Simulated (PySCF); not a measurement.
Members of one series of related molecules.

All values: PBE0/def2-SVPD (PySCF) at PBE0-D3(BJ)/def2-SVP geometries, gas phase, one conformer each. Core orbitals are frozen in the response; Δα² is half the sum of the squared differences of the principal polarisabilities.

Question: Rank by mean static polarisability, highest first.
A. `ClB(Cl)[C@@H]1BCCCC1`
B. `ClC[C@H]1BCCCC1`
C. `[C@@H]1(C(F)F)BCCCC1`
D. `[C@H]1(BCCCC1)S[SiH3]`
E. `CC[C@H]1BCCCC1`

Answer: D (17.68 Å³), A (16.22 Å³), B (14.43 Å³), E (14.21 Å³), C (12.37 Å³).

Question: Rank by HOMO–LUMO gap, highest first.
A. `CC[C@H]1BCCCC1`
B. `C=C[C@H]1BCCCC1`
C. `ClB(Cl)[C@@H]1BCCCC1`
D. `[SiH3]S[C@@H]1BCCCC1`
E. `FC(F)[C@@H]1BCCCC1`

Answer: E (7.18 eV), A (6.97 eV), C (6.48 eV), B (6.10 eV), D (5.58 eV).

Question: Rank by HOMO energy, lowest first.
A. `B1CCCC[C@H]1C=C`
B. `CC[C@H]1BCCCC1`
C. `FC(F)[C@@H]1BCCCC1`
D. `C1CCB[C@@H](C1)CCl`
E. `[SiH3]S[C@@H]1BCCCC1`

Answer: C (-8.36 eV), D (-8.06 eV), B (-7.68 eV), A (-7.02 eV), E (-6.76 eV).

All values together:

```json
{"SMILES": "FC(F)[C@@H]1BCCCC1", "formula": "C6H11BF2", "μ (D)": "2.75", "HOMO (eV)": "-8.36", "LUMO (eV)": "-1.18", "α (Å³)": "12.37", "Δα (Å³)": "2.82", "electrons": "70", "α per electron (Å³)": "0.177", "ΔSCF removal energy (eV)": "10.21"}
{"SMILES": "CC[C@H]1BCCCC1", "formula": "C7H15B", "μ (D)": "0.50", "HOMO (eV)": "-7.68", "LUMO (eV)": "-0.71", "α (Å³)": "14.21", "Δα (Å³)": "3.77", "electrons": "62", "α per electron (Å³)": "0.229", "ΔSCF removal energy (eV)": "9.46"}
{"SMILES": "[SiH3]S[C@@H]1BCCCC1", "formula": "C5H13BSSi", "μ (D)": "2.14", "HOMO (eV)": "-6.76", "LUMO (eV)": "-1.18", "α (Å³)": "17.68", "Δα (Å³)": "4.20", "electrons": "78", "α per electron (Å³)": "0.227", "ΔSCF removal energy (eV)": "8.61"}
{"SMILES": "C=C[C@H]1BCCCC1", "formula": "C7H13B", "μ (D)": "1.01", "HOMO (eV)": "-7.02", "LUMO (eV)": "-0.92", "α (Å³)": "14.29", "Δα (Å³)": "5.24", "electrons": "60", "α per electron (Å³)": "0.238", "ΔSCF removal energy (eV)": "8.87"}
{"SMILES": "ClB(Cl)[C@@H]1BCCCC1", "formula": "C5H10B2Cl2", "μ (D)": "2.05", "HOMO (eV)": "-8.14", "LUMO (eV)": "-1.67", "α (Å³)": "16.22", "Δα (Å³)": "4.32", "electrons": "84", "α per electron (Å³)": "0.193", "ΔSCF removal energy (eV)": "9.84"}
{"SMILES": "ClC[C@H]1BCCCC1", "formula": "C6H12BCl", "μ (D)": "2.40", "HOMO (eV)": "-8.06", "LUMO (eV)": "-1.14", "α (Å³)": "14.43", "Δα (Å³)": "4.71", "electrons": "70", "α per electron (Å³)": "0.206", "ΔSCF removal energy (eV)": "9.79"}
```

Conformers: `[F:1][CH:2]([F:3])[C@@H:4]1[BH:5][CH2:6][CH2:7][CH2:8][CH2:9]1` with F1–C2–C4–B5 -55°, C2–C4–B5–C6 -160°, C4–B5–C6–C7 25°, B5–C6–C7–C8 -40°, C6–C7–C8–C9 58°; `[CH3:1][CH2:2][C@H:3]1[BH:4][CH2:5][CH2:6][CH2:7][CH2:8]1` with C1–C2–C3–B4 165°, C2–C3–B4–C5 156°, C3–B4–C5–C6 -21°, B4–C5–C6–C7 39°, C5–C6–C7–C8 -60°; `[SiH3:1][S:2][C@@H:3]1[BH:4][CH2:5][CH2:6][CH2:7][CH2:8]1` with Si1–S2–C3–B4 59°, S2–C3–B4–C5 -156°, C3–B4–C5–C6 21°, B4–C5–C6–C7 -38°, C5–C6–C7–C8 60°; `[CH2:1]=[CH:2][C@H:3]1[BH:4][CH2:5][CH2:6][CH2:7][CH2:8]1` with C1–C2–C3–B4 103°, C2–C3–B4–C5 156°, C3–B4–C5–C6 -23°, B4–C5–C6–C7 40°, C5–C6–C7–C8 -59°; `[Cl:1][B:2]([Cl:3])[C@@H:4]1[BH:5][CH2:6][CH2:7][CH2:8][CH2:9]1` with Cl1–B2–C4–B5 110°, B2–C4–B5–C6 -115°, C4–B5–C6–C7 -16°, B5–C6–C7–C8 38°, C6–C7–C8–C9 -60°; `[Cl:1][CH2:2][C@H:3]1[BH:4][CH2:5][CH2:6][CH2:7][CH2:8]1` with Cl1–C2–C3–B4 166°, C2–C3–B4–C5 160°, C3–B4–C5–C6 -24°, B4–C5–C6–C7 40°, C5–C6–C7–C8 -59°.

Q: By how much does the ΔSCF value exceed −ε(HOMO) over the species that have both?

A: By 1.70 to 1.85 eV, 1.79 eV on average, over 6 species.

Time and hardware: 6 timed runs behind this (TDDFT PBE0/def2-SVPD; inputs of 19 to 23 atoms) took 2.6 to 16 min of wall time each (median 6.4 min), on one thread of Arm Neoverse N1 or Intel Xeon 6975P-C (where recorded). Some hosts were shared with other jobs.
